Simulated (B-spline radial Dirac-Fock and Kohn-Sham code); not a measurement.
## Ionisation of each subshell: Db³²⁺

System: the Db³²⁺ ion, configuration [Xe] 4f14 5d5 (predicted ground configuration); nuclear rms radius 5.9599 fm (A = 268).

Calculated with a radial finite-basis atomic code, using multi-electron Dirac-Fock with separately optimised hole states, Breit and Lamb-shift corrections added in first order. Electron correlation is not included. Energies are counted from the vacuum level.

All terms are in eV, carry their sign (relaxation lowers the binding energy) and add up to the binding energy; ⟨r⟩ is the mean radius of the orbital in the initial state.

| subshell | −ε (Koopmans) | relaxation | Gaunt | retardation | QED | binding energy | ⟨r⟩ (bohr) |
| --- | --- | --- | --- | --- | --- | --- | --- |
| K | 163011.5 | -103.63 | -855.76 | 83.48 | -414.29 | 161721.3 | 0.011 |
| L1 | 33116.7 | -55.39 | -113.37 | 9.43 | -75.22 | 32882.2 | 0.045 |
| L2 | 32110.4 | -62.48 | -187.76 | 15.28 | -11.73 | 31863.7 | 0.036 |
| L3 | 24532.6 | -52.95 | -108.88 | 28.06 | -10.94 | 24387.9 | 0.048 |
| M1 | 9510.0 | -26.31 | -24.42 | 2.22 | -17.45 | 9444.1 | 0.119 |
| M2 | 9044.7 | -28.27 | -39.30 | 2.52 | -3.25 | 8976.4 | 0.111 |
| M3 | 7221.7 | -23.38 | -22.35 | 6.04 | -3.15 | 7178.8 | 0.133 |
| M4 | 6510.2 | -27.43 | -17.33 | 1.82 | 1.05 | 6468.3 | 0.114 |
| M5 | 6176.7 | -25.93 | -12.43 | 1.98 | 0.29 | 6140.6 | 0.120 |
| N1 | 3331.7 | -7.99 | -6.56 | 0.64 | -4.91 | 3312.9 | 0.256 |
| N2 | 3111.0 | -8.32 | -10.39 | 0.66 | -0.80 | 3092.1 | 0.252 |
| N3 | 2593.6 | -6.25 | -5.50 | 1.63 | -0.82 | 2582.7 | 0.290 |
| N4 | 2249.9 | -6.84 | -3.66 | 0.36 | 0.32 | 2240.0 | 0.283 |
| N5 | 2159.8 | -6.28 | -2.41 | 0.41 | 0.12 | 2151.7 | 0.293 |
| N6 | 1710.8 | -7.46 | -0.80 | -0.03 | 0.35 | 1702.9 | 0.273 |
| N7 | 1685.1 | -7.15 | -0.21 | -0.02 | 0.26 | 1678.0 | 0.278 |
| O1 | 1464.1 | -1.26 | -2.09 | 0.21 | -1.52 | 1459.5 | 0.497 |
| O2 | 1361.3 | -1.28 | -3.13 | 0.20 | -0.23 | 1356.9 | 0.504 |
| O3 | 1201.3 | -0.90 | -1.68 | 0.53 | -0.25 | 1199.0 | 0.565 |
| O4,5 | 1035.2 | -0.80 | -0.81 | 0.13 | 0.07 | 1033.8 | 0.600 |

For the deepest level, K (1s), the Breit terms make up -0.478 % of the binding energy, QED -0.256 % and orbital relaxation -0.064 %.

Spin-orbit splittings: 2p 7475.8 eV, 3p 1797.6 eV, 3d 327.7 eV, 4p 509.4 eV, 4d 88.36 eV, 4f 24.85 eV, 5p 157.9 eV.

Going to the tabulated ground configuration of the next ion removes an electron from O4,5 (5d), computed at 1033.8 eV. NIST lists 1022 ± 4 eV as the ionisation energy of this species (theoretical), -11.79 eV from the computed value. Where a p, d or f shell is open in either ion the computed value averages over both j values and all terms, while the table refers to the lowest levels; that difference holds spin-orbit splitting (largest in heavy or highly charged ions), term energies where several electrons share open shells, and correlation, and it can reach 10 % or more.
